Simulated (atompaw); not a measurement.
**manganese (Mn): PAW (atompaw) pseudisation with PBEsol, scalar-relativistic reference atom.**

atompaw 4.2.0.5 input, output lines left out:

```
Mn 25
GGA-PBESOL scalarrelativistic loggrid 1500 logderivrange -8 5 326
4 4 3 0 0 0
4 1 0
3 2 5
0 0 0
c
c
v
v
c
v
v
v
2
1.72 1.42 1.48 1.16
n
n
y
0.15
n
custom rrkj gramschmidtortho sinc
bessel
1.16
1.36
1.22
1.72
0.96
1.72
```

What the tests gave:

```json
{
  "Cutoffs needed": "110 Ry and 200 Ry (the cutoffs (Ry, on a coarse ladder) from which the occupation-weighted sum of valence levels, in a spherical-Bessel basis at the reference potential, stays within 10 and 1 mRy of its value at 400 Ry)",
  "Ghost test": "no extra level below or beside the all-electron valence levels (s, p, d, f tested) (spherical-Bessel basis up to 400 Ry, 20 bohr box)",
  "Lowest eigenvalue of the overlap operator": "0.04 (p channel)",
  "Overlap eigenvalues printed by atompaw (projector basis)": "0.041, 0.0768, 0.163, 9.21, 12.8, 15.8",
  "Share of each valence orbital outside the PAW sphere": "3s 1 %, 4s 91 %, 3p 3 %, 4p 97 %, 3d 19 %"
}
```

Generation and tests took about 7.9 s on one core of a shared server CPU.
